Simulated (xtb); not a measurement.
The xtb input, for phosphine–borane (BH₃PH₃) held at a fixed geometry in an excited triplet state (the ground state is a closed-shell singlet). Electronic smearing spreads the unpaired electrons over several close-lying orbitals:
```
$ xtb mol.xyz --gfn 1 --uhf 2 --alpb benzene --json

# file mol.xyz
8

B      0.36690000     0.85550000     0.59250000
H      1.48550000     0.56600000     0.88240000
H      0.28800000     1.78950000    -0.14270000
H     -0.37050000     0.91610000     1.52620000
P     -0.26610000    -0.62040000    -0.42970000
H      0.35640000    -0.97610000    -1.61900000
H     -1.56330000    -0.63340000    -0.92520000
H     -0.29690000    -1.89720000     0.11560000
```

### Question
Predict the dipole moment from GFN1-xTB with ALPB(benzene) (xtb).

### Answer
1.11 D

### Question
Estimate the total energy that GFN1-xTB with ALPB(benzene) returns for this input.

### Answer
-6.9516 Eh

### Question
What are the computed Mulliken partial charges in atom order (GFN1-xTB with ALPB(benzene))?

### Answer
B1 0.12, H2 -0.06, H3 -0.06, H4 -0.06, P5 0.02, H6 0.01, H7 0.01, H8 0.01
